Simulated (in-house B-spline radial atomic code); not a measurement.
The radon ion Rn²⁺: [Ar] 3d10 4s2 (4p1/2)2 (4p3/2)3 (4d3/2)3 (4d5/2)6 4f14 5s2 5p6 5d10 6s2 6p6 (with a hole in an inner shell)

Level of theory: Dirac-Kohn-Sham B3LYP, spherical fractional occupations, Fermi nucleus of rms radius 5.6915 fm; calculated with an all-electron radial atomic-structure program (B-spline basis).

Z_r = [3n² - l(l+1)]/(2<r>); Z_e = n√(-2ε); the last column is Slater's effective charge. Values are occupation-weighted means over j. An effective charge above Z reflects the relativistic contraction of the inner shells.

| shell | electrons | ε (eV) | <r> (bohr) | Z_r | Z_e | Slater |
| --- | --- | --- | --- | --- | --- | --- |
| 1s | 2 | -98593 | 0.01505 | 99.69 | 85.13 | 85.70 |
| 2s | 2 | -18043 | 0.06252 | 95.97 | 72.83 | 81.85 |
| 2p | 6 | -15532 | 0.05731 | 87.25 | 67.58 | 81.85 |
| 3s | 2 | -4497.7 | 0.1624 | 83.10 | 54.55 | 74.75 |
| 3p | 6 | -3773 | 0.1645 | 75.98 | 49.96 | 74.75 |
| 3d | 10 | -2984.1 | 0.1505 | 69.79 | 44.43 | 64.85 |
| 4s | 2 | -1129.7 | 0.3547 | 67.66 | 36.45 | 58.60 |
| 4p | 5 | -896.12 | 0.3747 | 61.38 | 32.46 | 58.60 |
| 4d | 9 | -591.12 | 0.3949 | 53.18 | 26.37 | 48.20 |
| 4f | 14 | -287.89 | 0.3971 | 45.32 | 18.40 | 37.45 |
| 5s | 2 | -250.61 | 0.7517 | 49.89 | 21.46 | 30.05 |
| 5p | 6 | -175.05 | 0.839 | 43.50 | 17.93 | 30.05 |
| 5d | 10 | -83.518 | 1.01 | 34.17 | 12.39 | 16.85 |
| 6s | 2 | -47.786 | 1.712 | 31.54 | 11.24 | 10.25 |
| 6p | 6 | -29.852 | 2.082 | 25.45 | 8.89 | 10.25 |

The least bound orbital is 6p3/2 at -28.02 eV, and it is also the most diffuse (<r> = 2.157 bohr). The part-filled 4p shell lies below the filled 6p shell in orbital energy.

For the 1s electron the small component carries 10.9 % of the norm, the zero-frequency Breit interaction raises the level by 404.2 eV, self-energy by 268 eV, and vacuum polarisation lowers it by 60.77 eV.

Caution: exact exchange at fractional occupations of open shells leaves self-interaction of up to several eV.

Cost: the calculation behind this took 1.9 s (wall time) on one thread (processor not recorded).
